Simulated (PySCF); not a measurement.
## Ions at one geometry of [ThH3(H2O)]+

PySCF 2.14.0, RKS PBE0, Th Stuttgart RSC 1997 with ECP60, H def2-SVP, O def2-SVP; non-relativistic Hamiltonian with scalar-relativistic core potentials where named; density fitting; no spin-orbit coupling; singlets restricted, open shells unrestricted. The geometry is relaxed for charge +1, singlet, vacuum:

```xyz
7

Th    0.1573   -0.1122    0.1122
H     1.2821    1.0475    1.3054
H    -1.0579   -1.2430    1.2430
H     1.2821   -1.3054   -1.0475
O    -1.3202    1.3088   -1.3088
H    -1.6647    2.1935   -1.0970
H    -1.6647    1.0970   -2.1935
```

Energies count from the relaxed state; an electron taken off or put on is at rest in vacuum. Charges and spins are Mulliken's.

| state | energy (eV) | spin squared | charge on Th1 (e) | spin on Th1 (e) | dipole about the centre of mass (D) |
| --- | --- | --- | --- | --- | --- |
| charge +1, singlet, vacuum | 0.00 | 0.00 | 1.03 | 0.00 | 7.07 |
| charge 0, doublet, vacuum | -4.70 | 0.75 | 0.19 | 1.12 | 7.28 |

Problem. What does the state charge +2, doublet, vacuum give?

Solution. energy (eV) 14.48, spin squared 0.77, charge on Th1 (e) 1.44, spin on Th1 (e) 0.23, dipole about the centre of mass (D) 5.16.

With an electron taken off (doublet) the charges change, summed by element, by Th +0.41 e, H +0.59 e, O -0.00 e. The vertical ionisation energy is 14.48 eV, against −ε(HOMO) = 12.23 eV of the relaxed state. The level lies 2.3 eV too high, as is usual for semilocal functionals and global hybrids, which keep a self-interaction error.

With an electron put on (doublet) the charges change, summed by element, by Th -0.84 e, H -0.20 e, O +0.03 e. The vertical electron affinity is 4.70 eV, against −ε(LUMO) = 6.47 eV of the relaxed state.

Open shells may have lower solutions than those found.

No other spin state of this charge was computed.

Timing: 4 timed runs behind this (inputs of 7 atoms) needed 6.9 to 76 s of wall time each, on 2 threads of Intel Xeon Platinum 8488C (Sapphire Rapids). The hosts were shared with other jobs, which can slow a run.
